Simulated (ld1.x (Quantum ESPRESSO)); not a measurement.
An all-electron radial function and its pseudo partner (Pu (Z = 94))

Columns: radius, all-electron u(r) and pseudo u(r) of the 7s shell (level -4.55 eV) of plutonium in the configuration [Rn] 5f5 6d1 7s2 7p0; LDA (PZ), scalar-relativistic, TM semilocal scheme, ld1.x (Quantum ESPRESSO) 7.5.

```
r (bohr)  all-electron  pseudo
   0.198       -0.0910  0.0225
   0.395        0.0885  0.0448
   0.593        0.1448  0.0671
   0.790       -0.0783  0.0891
   0.988       -0.2470  0.1116
   1.185       -0.2739  0.1354
   1.383       -0.1955  0.1627
   1.580       -0.0658  0.1959
   1.778        0.0779  0.2383
   1.975        0.2118  0.2915
   2.173        0.3265  0.3555
   2.370        0.4175  0.4237
   2.568        0.4860  0.4864
   2.765        0.5335  0.5335
   2.963        0.5635  0.5635
   3.160        0.5788  0.5788
   3.358        0.5823  0.5823
   3.555        0.5764  0.5764
   3.753        0.5632  0.5632
   3.950        0.5446  0.5446
   4.148        0.5219  0.5219
   4.345        0.4967  0.4967
   4.542        0.4696  0.4696
   4.740        0.4415  0.4415
   4.938        0.4131  0.4131
   5.135        0.3850  0.3850
```

(1) How many radial nodes do the two functions have?

(2) At about which radius was the pseudo-wave matched?

(3) Is the pseudo-wave norm-conserving?

Answers

(1) The all-electron 7s function has n − l − 1 = 6 (the table is too coarse to show those close to the nucleus); the pseudo-wave has 0, since the states of the same l below it are removed with the core.

(2) 2.80 bohr. The columns agree to 0.0005 from 2.57 bohr on; several derivatives are matched, so the curves merge somewhat inside the radius.

(3) Yes: the TM semilocal scheme keeps the norm inside the radius equal to the all-electron one, which fixes the energy derivative of the logarithmic derivative at the level.

Timing: the run behind this took 3.8 s of wall time on one thread (processor not recorded).
